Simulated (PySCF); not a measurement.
## AtBr₂⁻, singlet: structure and spectrum

All numbers come from B3LYP/[At def2-SVPD with ECP60, Br def2-SVPD], scalar-relativistic core potentials, density fitting, no spin–orbit coupling, PySCF.

The structure is a minimum.

Coordinates in bohr (charge -1 multiplicity 1):
```
At    0.0000    0.0000    0.0000
Br    5.4142    0.0000    0.0000
Br   -5.4142    0.0000    0.0000
```

* Point group: D∞h
* Bond lengths: At–Br 2.865 Å (×2)
* Bond angles: Br–At–Br 180.0°
* Highest occupied level: -2.61 eV
* Enthalpy at 298.15 K above 0 K: 16.35 kJ/mol
* Rotational constants: 0.01301 cm⁻¹
* Entropy at 298.15 K and 1 bar: 325.7 J/(mol K)
* Dipole moment about the centre of mass: 0.00 D
* Lowest empty level: 0.90 eV
* Rotational symmetry number: 2
* Principal quadrupole moments (Buckingham, traceless) about the centre of mass: -35.51, 17.75, 17.75 D Å
* Zero-point energy: 2.5 kJ/mol
* Heat capacity Cp at 298.15 K: 61.5 J/(mol K)
* Principal polarisabilities: 85.0, 85.0, 225.4 bohr³

Harmonic modes (masses in u: At 209.987, Br 78.918):
| symmetry | ω (cm⁻¹) | IR (km/mol, summed over degenerate members) | μ (u) | type |
| --- | --- | --- | --- | --- |
| πu | 58 | 2.7 | 107.79 | bend |
| σg+ | 145 | 0.0 | 78.92 | stretch |
| σu+ | 153 | 103 | 107.79 | stretch |

In D∞h the vibrations span πu + σg+ + σu+. The σg+ mode carries no infrared intensity, as symmetry demands. With a centre of inversion only u modes can be infrared active and only g modes Raman active.

Charges (e); Mulliken and Löwdin values are unreliable with diffuse functions:
```tsv
atom	Mulliken	Löwdin	polar tensor	Mayer order to At1
At1	0.24	0.08	0.69	–
Br2,3	-0.62	-0.54	-0.85	0.48
```

Mulliken populations on At1 (electrons outside its core potential): s 3.91, p 10.74, d 10.11.

Counting electrons, astatine keeps 6 of its valence electrons outside its bonds, so the VSEPR class is AX2E3 and the expected shape is linear (D∞h), as computed.

This need not be the most stable arrangement of these atoms. The lowest empty level of this anion is unbound, so it and the gap depend on the basis. No spin–orbit coupling is included, which matters more the heavier the element.

The final relaxation and frequency run took 18 s on 2 threads of a shared Intel Xeon 6975P-C (Granite Rapids) host, with 117 basis functions and 5 gradients; the process peaked at 1 GiB.
